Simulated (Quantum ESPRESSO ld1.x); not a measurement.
All-electron atom: Am33+ in [Kr] 4d10 4f14 5s2 (the NIST ground configuration). Method: scalar-relativistic Kohn-Sham, LDA (Slater exchange, VWN5 correlation), spin-polarised, spherical densities, point nucleus; computed with ld1.x of Quantum ESPRESSO 7.5.

Unscreened Slater integrals over Kohn-Sham orbitals (eV). They are taken over the spin-up orbitals. Empty in this configuration: 5p, 6s.

| integral | value |
|---|---|
| F0(6s,6s) | 25.867 |
| F0(6s,5p) | 29.849 |
| G1(6s,5p) | 3.2842 |
| F0(6s,5s) | 30.429 |
| G0(6s,5s) | 2.2242 |
| F0(6s,4f) | 33.666 |
| G3(6s,4f) | 1.8527 |
| F0(5p,5p) | 39.166 |
| F2(5p,5p) | 21.023 |
| F0(5p,5s) | 40.645 |
| G1(5p,5s) | 26.975 |
| F0(5p,4f) | 47.671 |
| F2(5p,4f) | 16.041 |
| G2(5p,4f) | 4.8659 |
| G4(5p,4f) | 4.6111 |
| F0(5s,5s) | 42.416 |
| F0(5s,4f) | 50.733 |
| G3(5s,4f) | 5.9405 |
| F0(4f,4f) | 76.815 |
| F2(4f,4f) | 40.193 |
| F4(4f,4f) | 26.097 |
| F6(4f,4f) | 19.050 |

Cost: the calculation behind this took 1.1 s of wall time on one thread (processor not recorded).
